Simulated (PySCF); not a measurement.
## Highest orbital energy against ionisation energy along the halogens

Calculated with PySCF 2.14, no spin-orbit coupling. Each cell gives −ε(HOMO) / ΔSCF in eV; NIST values include spin-orbit coupling, (s) semi-empirical, (t) theoretical.

```json
{"species": "F²⁺ (ANO-RCC-VTZP, spin-free X2C)", "UHF": "63.882 / 62.221", "LDA": "51.629 / 63.185", "PBE": "51.595 / 62.855", "PBE0": "54.847 / 62.926", "r2SCAN": "52.846 / 63.163", "NIST (lowest levels)": "62.708 (s)"}
{"species": "Cl²⁺ (ANO-RCC-VTZP, spin-free X2C)", "UHF": "39.700 / 38.969", "LDA": "33.037 / 39.667", "PBE": "33.105 / 39.585", "PBE0": "34.965 / 39.668", "r2SCAN": "33.792 / 39.845", "NIST (lowest levels)": "39.8 ± 0.11 (s)"}
{"species": "Br²⁺ (ANO-RCC-VTZP, spin-free X2C)", "UHF": "35.219 / 34.661", "LDA": "29.481 / 35.317", "PBE": "29.444 / 35.129", "PBE0": "31.105 / 35.243", "r2SCAN": "30.064 / 35.462", "NIST (lowest levels)": "34.871 ± 0.019"}
{"species": "I²⁺ (ANO-RCC-VTZP, spin-free X2C)", "UHF": "30.353 / 29.907", "LDA": "25.600 / 30.540", "PBE": "25.521 / 30.319", "PBE0": "26.946 / 30.441", "r2SCAN": "26.046 / 30.602", "NIST (lowest levels)": "29.57 ± 0.025"}
{"species": "At²⁺ (ANO-RCC-VTZP, spin-free X2C)", "UHF": "28.677 / 28.266", "LDA": "24.218 / 28.890", "PBE": "24.109 / 28.646", "PBE0": "25.462 / 28.770", "r2SCAN": "24.604 / 28.894", "NIST (lowest levels)": "26.58 ± 0.05 (s)"}
```

How far is −ε(HOMO) from ΔSCF on average for each method, and why?

UHF 0.76 eV; LDA -6.73 eV; PBE -6.55 eV; PBE0 -4.74 eV; r2SCAN -6.12 eV. Hartree-Fock orbital energies lack relaxation and so exceed the ΔSCF value; semilocal functionals have convex E(N) from self-interaction, so their HOMO lies far too high; exact exchange moves hybrids part of the way back.

Cost: of two of the runs behind this (PySCF), the shorter took 0.12 s of wall time and the longer 0.38 s, on one thread of Arm Neoverse N1. The hosts were shared with other jobs. Work shared with other runs, such as the integrals, isn't counted.
